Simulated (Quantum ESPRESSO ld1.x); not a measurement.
Question: All-electron atom: Th2+ in [Hg] 5f1 6p5.5 6d1 6f0.5 (fractional occupations, a model configuration). Calculated with ld1.x of Quantum ESPRESSO 7.5: scalar-relativistic Kohn-Sham, PBEsol, spin-unpolarised, spherical densities, point nucleus. Some entries of the table are withheld. Estimate them.

| orbital | occ. | eigenvalue (eV) | r(max) (bohr) | <r^2> (bohr^2) |
|---|---|---|---|---|
| 1s | 2 | -110041 | 0.008439 | 0.0002780 |
| 2s | 2 | -20415.4 | 0.04992 | 0.004168 |
| 2p | 6 | -17079.7 | 0.04244 | 0.003690 |
| 3s | 2 | -5125.37 | 0.1412 | 0.02671 |
| 3p | 6 | -4194.60 | 0.1435 | 0.02844 |
| 3d | 10 | -3361.78 | 0.1171 | 0.02364 |
| 4s | 2 | -1297.21 | 0.3148 | 0.1241 |
| 4p | 6 | -993.044 | 0.3357 | 0.1443 |
| 4d | 10 | -678.361 | 0.3391 | 0.1582 |
| 4f | 14 | -341.327 | 0.2962 | 0.1610 |
| 5s | 2 | -295.164 | 0.6594 | 0.5434 |
| 5p | 6 | -202.507 | 0.7328 | 0.6926 |
| 5d | 10 | -103.109 | 0.8353 | 0.9868 |
| 6s | 2 | (1) | 1.417 | 2.651 |
| 6p | 5.5 | -36.9704 | 1.687 | 3.934 |
| 5f | 1 | -16.8917 | 1.164 | 3.089 |
| 6d | 1 | -15.8923 | 2.336 | 8.507 |
| 7s | 0 | -15.8295 | 3.240 | 14.01 |
| 7p | 0 | -10.9941 | 4.127 | (2) |
| 7d | 0 | -6.5884 | 6.353 | 49.00 |
| 6f | 0.5 | -5.4207 | 6.095 | 48.56 |
| 7f | 0 | -3.0336 | 12.04 | 153.2 |

Answer: 
(1) 6s eigenvalue (eV): -59.3007
(2) 7p <r^2> (bohr^2): 23.10

The calculation behind this took 0.88 s on one thread (processor not recorded).
